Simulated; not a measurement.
Gas-phase electronic energies from the program, PBE0-D4/def2-TZVP geometries. CBS: MP2 limit from def2 TZ/QZ plus the TZ coupled-cluster correction, frozen cores. DFT in def2-TZVPP. B3LYP here is the variant with VWN-RPA as its local correlation; programs differ in this. Elements past krypton have def2 core potentials. For In outer-core shells are correlated without core-valence functions, which leaves a few kJ/mol of doubt a bond. Each species was taken in one conformer, which may not be the lowest.

Reaction (formal exchange of groups at the In–H bond): `[NH2][InH][NH2]` + `CCCCNC(C)C` → `C[CH](C)[In]([NH2])[NH2]` + `CCCCN`

| level | ΔE (kcal/mol) |
| --- | --- |
| B3LYP-D4 | -4.2 |
| B3LYP | -4.9 |

Question: What does CCSD(T)/CBS give? (Best estimate.)

Answer: The calculation gave: -6.5 kcal/mol. The listed levels differ from it by 2.3, 1.6 kcal/mol.

Largest T1 diagnostic among the species: 0.015.

From PBE to PBE0 (25 % exact exchange), in def2-TZVPP and without D4, ΔE moves by +0.9 kcal/mol. In def2-TZVPP, CCSD(T) changes the Hartree–Fock value by −3.2 kcal/mol (the triples alone add −0.3 kcal/mol) and MP2 changes it by −5.0 kcal/mol.

CCSD(T)/CBS has its own doubt, a few kJ/mol and more with outer-core shells, so smaller differences from it don't rank the levels.

Wall times of runs on species here: CCSD(T)/def2-TZVPP single point (4 runs), 32 s to 2.9 min each. They ran on 2 to 4 threads of AMD EPYC 7R13 or Intel Xeon 6975P-C (where recorded), plus one NVIDIA H100 GPU for 2 of the runs. Some shared hosts and GPUs; development build.
